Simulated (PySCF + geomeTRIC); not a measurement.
Species: CH4OS2, SMILES `OC(S)S` (charge 0, multiplicity 1).

**Question.** Give a relaxed geometry from CAM-B3LYP-D3(BJ)/def2-TZVP in PySCF + geomeTRIC.

**Answer.** This is not unique; one that fits is the end point of this relaxation, one of several conformers (outside a Z-matrix the atoms follow the SMILES, hydrogens last).
Bonded distances (Å): O1–C2 1.387, O1–H5 0.966, C2–S3 1.831, C2–S4 1.818, C2–H6 1.085, S3–H7 1.339, S4–H8 1.342. Bond angles (°): C2–O1–H5 108.8, O1–C2–S3 108.7, O1–C2–S4 113.8, O1–C2–H6 106.3, S3–C2–S4 108.6, S3–C2–H6 109.7, S4–C2–H6 109.6, C2–S3–H7 97.0, C2–S4–H8 95.7.
